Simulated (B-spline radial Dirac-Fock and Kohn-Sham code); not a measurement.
**Dipole and non-dipole photoemission parameters of Db 6d3/2**

System: neutral dubnium, 1s2 2s2 2p6 3s2 3p6 3d10 4s2 4p6 4d10 4f14 5s2 5p6 5d10 5f14 6s2 6p6 6d3 7s2 (predicted ground configuration); threshold 5.95 eV (orbital energy of the model). The computed values come from an atomic code on a B-spline grid: Dirac-Hartree-Slater photoionisation with a Latter tail; cross sections with all multipoles, angular parameters from the dipole term and its interference with E2.

Input file task.json (cfg lists n, l and occupation; rrms is the nuclear radius in fm):

```json
{"items": [{
  "Z": 105,
  "q": 0,
  "cfg": [[1, 0, 2], [2, 0, 2], [2, 1, 6], [3, 0, 2], [3, 1, 6], [3, 2, 10], [4, 0, 2], [4, 1, 6], [4, 2, 10], [4, 3, 14], [5, 0, 2], [5, 1, 6], [5, 2, 10], [5, 3, 14], [6, 0, 2], [6, 1, 6], [6, 2, 3], [7, 0, 2]],
  "A": 268,
  "rrms": 5.9599,
  "do": "xps",
  "hv": [74.3, 75.1, 79.4, 85.9, 95.8, 111.0, 162.0, 198.0, 200, 259.0, 269.0, 300, 306.0, 521.0, 600, 725.0, 800, 875.0, 959.0, 1486.9, 1490.0, 1620.0, 1840.0, 2330.0, 2984.4, 3080.0, 5380.0, 7210.0, 8047.8, 9251.7]
}]}
```

Command: `python xray2_run.py task.json out`

For linearly polarised light dσ/dΩ = σ/(4π) [1 + β P₂(cos θ) + (δ + γ cos²θ) sin θ cos φ], with θ from the polarisation vector and φ the angle between the beam and the projection of the electron momentum on the plane normal to the polarisation.

```csv
hν (eV),σ (kb),β,γ,δ
74.3,262,1.244,0.095,0.011
75.1,253,1.255,0.095,0.010
79.4,211,1.314,0.091,0.007
85.9,162,1.399,0.076,0.002
95.8,112,1.519,0.037,-0.002
111,67.1,1.678,-0.027,-0.001
162,16.6,1.868,0.206,0.009
198,8.05,1.512,0.517,-0.029
200,7.79,1.479,0.528,-0.032
259,3.91,0.234,0.475,-0.060
269,3.66,0.039,0.413,-0.055
300,3.19,-0.425,0.210,-0.027
306,3.14,-0.489,0.174,-0.021
521,?,?,?,?
600,2.51,-0.226,0.049,0.088
725,2.26,0.047,0.157,0.071
800,2.11,0.178,0.200,0.060
875,1.96,0.290,0.228,0.050
959,1.81,0.397,0.245,0.039
1486.9,1.09,0.816,0.185,0.003
1490,1.09,0.818,0.184,0.002
1620,0.967,0.882,0.155,-0.001
1840,0.801,0.972,0.106,-0.004
2330,0.546,1.114,0.020,-0.002
2984.4,0.350,1.233,-0.036,0.008
3080,0.329,1.246,-0.039,0.010
5380,0.103,1.416,0.113,0.050
7210,0.0515,1.458,0.373,0.074
8047.8,0.0392,1.466,0.503,0.084
9251.7,0.0274,1.472,0.689,0.096
```

Problem. Give the values at 521 eV.

Solution. σ = 2.64 kb, β = -0.438, γ = -0.037, δ = 0.092.
